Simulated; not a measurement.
Reactions of trimethyl borate (`COB(OC)OC`).

Calculated with an electronic-structure code (gas phase, PBE0-D4/def2-TZVP geometries, no zero-point term in ΔE). CCSD(T)/CBS is the MP2 limit (def2-TZVPP, def2-QZVPP) plus CCSD(T) − MP2 in def2-TZVPP, frozen cores. Functionals use def2-TZVPP. def2 core potentials past Kr. For Ge, Sn outer-core shells are correlated without core-valence functions, which leaves a few kJ/mol of doubt a bond. Scalar relativity is left out up to krypton. One conformer a species, not always the lowest.

```
                                                                          reaction  B2PLYP (eV)  CCSD(T)/CBS(def2) (eV)
`COB(OC)OC` + `[OH][GeH]([OH])[GeH3]` → `[CH3][Ge]([OH])([OH])[GeH3]` + `COB(O)OC`        -1.00                   -1.06
                               `COB(OC)OC` + `CCC(=O)S` → `COB(S)OC` + `CCC(=O)OC`         0.21                    0.19
                                 `COB(OC)OC` + `OB(O)Cl` → `COB(Cl)OC` + `COB(O)O`        -0.04                   -0.05
          `COB(OC)OC` + `C[O][SnH]([SH])[Cl]` → `C[O][SnH]([Cl])[S]C` + `COB(O)OC`        -0.37                   -0.42
                    `COB(OC)OC` + `B[SiH2][SiH3]` → `B[SiH](C)[SiH3]` + `COB(O)OC`        -0.89                   -0.94
                                       `COB(OC)OC` + `CSCN` → `CNCSC` + `COB(O)OC`        -0.19                   -0.22
```

Largest T1 diagnostic: 0.014, for `CCC(=O)S`.

Wall-clock times of runs on species here: PBE0-D4/def2-TZVP vibrational analysis (10 runs), 72 s to 4 min each. They ran on 2 to 4 threads of various AMD EPYC, Arm Neoverse and Intel Xeon processors (where recorded), plus one NVIDIA H100 GPU for 2 of the runs. Some shared hosts and GPUs; development build.
